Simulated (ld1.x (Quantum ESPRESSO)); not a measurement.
Building the TM potential for plutonium (Pu) (LDA (PZ), fully relativistic).

ld1.x (Quantum ESPRESSO) 7.5 was run on this input:

```
&input
   title='Pu', zed=94., rel=2, dft='PZ', iswitch=3,
   config='[Rn] 5f6 6d0 7s2 7p0', rel_dist='average',
   nld=7, rlderiv=2.85, eminld=-6.0, emaxld=5.0, deld=0.02
 /
 &inputp
   pseudotype=2, tm=.true., lloc=-2, rcloc=1.15,
   nlcc=.true., new_core_ps=.true.,
   file_pseudopw='Pu.UPF', file_wfcaegen='ae.wfc', file_wfcncgen='nc.wfc', file_beta='beta', file_chi='chi'
 /
4
6S  1  0   2.00   0.00  2.20  2.20  0.0
6P  2  1   6.00   0.00  2.25  2.25  0.0
6D  3  2   0.00   0.00  2.60  2.60  0.0
5F  4  3   6.00   0.00  1.00  1.00  0.0
 &test
   configts(1)='5f6 6s2 6p6 6d0 7s2 7p0'
 /
```

Command:

```bash
ld1.x < Pu.in > Pu.out
```

Output (shortened: banner, matrices, multipoles, cross overlaps and the repeated all-electron block are left out):

```
[... start of the log left out ...]
 classical turning point too close to mesh           5           3          -4
 classical turning point too close to mesh           6           2           2
 classical turning point too close to mesh           6           2          -3
 classical turning point too close to mesh           7           1          -2
 state nlj           5           3   2.5000000000000000       not converged
 state nlj           5           3   3.5000000000000000       not converged
 state nlj           6           2   1.5000000000000000       not converged
 state nlj           6           2   2.5000000000000000       not converged
 state nlj           7           1  0.50000000000000000       not converged
 state nlj           7           1   1.5000000000000000       not converged
 state nlj           5           3   2.5000000000000000       not converged
 state nlj           5           3   3.5000000000000000       not converged
 state nlj           6           2   1.5000000000000000       not converged
 state nlj           6           2   2.5000000000000000       not converged
 state nlj           7           1  0.50000000000000000       not converged
 state nlj           7           1   1.5000000000000000       not converged
     Computing logarithmic derivative in   2.85901

       Warning: n=2, l=1 expected 0 nodes, found 1
       Setting wfc to zero for this iteration
       (This warning will only be printed once per wavefunction)

       Warning: n=1, l=0 expected 0 nodes, found 1
       Setting wfc to zero for this iteration
       (This warning will only be printed once per wavefunction)

       Warning: n=4, l=3 expected 0 nodes, found 1
       Setting wfc to zero for this iteration
       (This warning will only be printed once per wavefunction)

 %%%%%%%%%%%%%%%%%%%%%%%%%%%%%%%%%%%%%%%%%%%%%%%%%%%%%%%%%%%%%%%%%%%%%%%%%%%%%%
     Error in routine run_pseudo (1):
     Errors in PS-KS equation
 %%%%%%%%%%%%%%%%%%%%%%%%%%%%%%%%%%%%%%%%%%%%%%%%%%%%%%%%%%%%%%%%%%%%%%%%%%%%%%

     stopping ...
```

The run stopped because the pseudo-atom solver did not find the valence states with the expected number of nodes, which is the usual sign of a ghost state.

The run took about 1.2 s on one core of a shared server CPU.
